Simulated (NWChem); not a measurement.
# AlAsH6O; SMILES of its parts [AsH3].[OH][AlH2]

```xyz
9

Al    -0.6497     1.5539    -0.0001
H     -1.4200     1.4974     1.3986
H     -1.4058     1.4368    -1.3925
O      0.9181     2.2907    -0.0668
H      1.3284     2.5626     0.7639
As     0.0558    -1.1594    -0.0038
H      0.8791    -1.8106     1.0996
H      0.8898    -1.7092    -1.1512
H     -1.0108    -2.2442    -0.0552
```
Atoms are numbered in this order, from 1.

Computed with NWChem. Pople sets run with spherical d functions. Medium grid unless said otherwise, to which SCAN and Minnesota functionals are sensitive. Structure relaxed at the B3LYP/6-31G* (spherical d) level.

Question: Order these by “highest occupied level (eV)”, lowest first: MN15-L/6-31G*; MN15/6-31G*; TPSS/6-31G*; M06-2X/6-31G*; LC-BLYP (range parameter 0.33 per bohr)/6-31G*.

Answer: LC-BLYP (range parameter 0.33 per bohr)/6-31G* (-9.90), M06-2X/6-31G* (-8.89), MN15/6-31G* (-8.31), MN15-L/6-31G* (-6.92), TPSS/6-31G* (-6.46)
